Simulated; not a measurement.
One group Y is varied and pulled off as a radical: cubic cage (HSiO1.5)7(YSiO1.5). All species are isolated molecules in the gas phase. Each species was relaxed from one start; no search for lower structures was made at this level. Strings in code marks are SMILES.

Calculation: PBE-D3(BJ)/def2-SVP.

A: Y = benzyl (cubic cage (HSiO1.5)7(benzylSiO1.5))
B: Y = but-3-enyl
C: Y = n-butyl (cubic cage (HSiO1.5)7(n-butylSiO1.5))
D: Y = allyl (cubic cage (HSiO1.5)7(allylSiO1.5))
E: Y = vinyl (cubic cage (HSiO1.5)7(vinylSiO1.5))
F: Y = ethyl

Q: Which member has the highest HOMO?

A: A (-5.89 eV); next is D (-6.10 eV).
